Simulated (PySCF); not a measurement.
Cu(CNMe)(SMe), C3H6CuNS (singlet state).
SMILES: `C[N+]#[C-]->[Cu][S]C`

Method used: PBE0-D3(BJ)/def2-SVP geometry optimisation, gas phase (PySCF 2.14.0).

Take the most abundant isotopes and a rigid rotor. 

Give the principal moments of inertia and the rotational constants in MHz.

Ia = 42.55, Ib = 728.37, Ic = 764.46 u·Å²; 505379 MHz·u·Å²/I gives A = 11877, B = 693.9, C = 661.1 MHz.

Classify the top.

A near-prolate asymmetric top; Ray's κ = -0.994.

Is it planar, by Δ = Ic − Ia − Ib?

Not planar: Δ = Ic − Ia − Ib = -6.46 u·Å². For a rigid frame Δ = −2 Σ m c², so Σ m c² = 3.23 u·Å² lies off the ab plane, practically all of it from hydrogen. The atom farthest from that plane is 0.91 Å away.

Where do the levels up to J = 3 lie, in MHz?

Above 0(0,0):
J = 1: 1(0,1) 1355, 1(1,1) 12538, 1(1,0) 12571
J = 2: 2(0,2) 4065, 2(1,2) 15215, 2(1,1) 15313, 2(2,1) 48862, 2(2,0) 48862
J = 3: 3(0,3) 8129, 3(1,3) 19230, 3(1,2) 19427, 3(2,2) 52926, 3(2,1) 52927, 3(3,1) 108922, 3(3,0) 108922
The levels of one J sum to (2J + 1)J(J + 1)(A + B + C)/3.

Which types of transition are allowed, and where do some lines up to J = 3 fall?

The dipole components are |μa| = 9.25 D, |μb| = 1.94 D, |μc| = 0.00 D; the mirror of this Cs structure is the ab plane, so μc vanishes by symmetry and there are no c-type lines. The squared components, which scale the intensities, stand as 1.00 : 0.04 (a : b). Some lines, for components of 0.1 D or more:

| type | branch | J(Ka,Kc) | MHz | lower level (cm⁻¹) |
| --- | --- | --- | --- | --- |
| a | R | 1(0,1) ← 0(0,0) | 1355 | 0.000 |
| a | R | 2(1,2) ← 1(1,1) | 2677 | 0.418 |
| a | R | 2(1,1) ← 1(1,0) | 2743 | 0.419 |
| a | R | 3(0,3) ← 2(0,2) | 4065 | 0.136 |
| a | R | 3(2,2) ← 2(2,1) | 4065 | 1.630 |
| a | R | 3(2,1) ← 2(2,0) | 4065 | 1.630 |
| a | R | 3(1,2) ← 2(1,1) | 4114 | 0.511 |
| b | Q | 3(1,2) ← 3(0,3) | 11298 | 0.271 |
| b | R | 1(1,1) ← 0(0,0) | 12538 | 0.000 |
| b | R | 2(1,2) ← 1(0,1) | 13860 | 0.045 |
| b | Q | 3(2,1) ← 3(1,2) | 33500 | 0.648 |
| b | Q | 2(2,1) ← 2(1,2) | 33647 | 0.508 |
| b | Q | 3(2,2) ← 3(1,3) | 33696 | 0.641 |
| b | R | 2(2,1) ← 1(1,0) | 36291 | 0.419 |
| b | R | 2(2,0) ← 1(1,1) | 36324 | 0.418 |
| b | Q | 3(3,0) ← 3(2,1) | 55996 | 1.765 |

Estimate the classical rotational partition function at 50 K, 200 K and 298.15 K.

Point group Cs, symmetry number σ = 1; q = (√π/σ)·√((kT/h)³/(ABC)), k/h = 20836.6 MHz/K: 25500 at 50 K, 204000 at 200 K, 372000 at 298.15 K.

Stationary, but not proved a minimum. Zero-point vibration and centrifugal distortion are left out. A rigid rotor knows nothing of internal rotation, which can split or shift real lines. Quadrupole hyperfine structure (14N) is left out.

Time and hardware: the PBE0-D3(BJ)/def2-SVP geometry optimisation behind this (12 atoms in its input) took 75 s of wall time on one thread of Arm Neoverse V1, with a peak memory of 0.57 GiB. The host was shared with other jobs, which can slow a run.
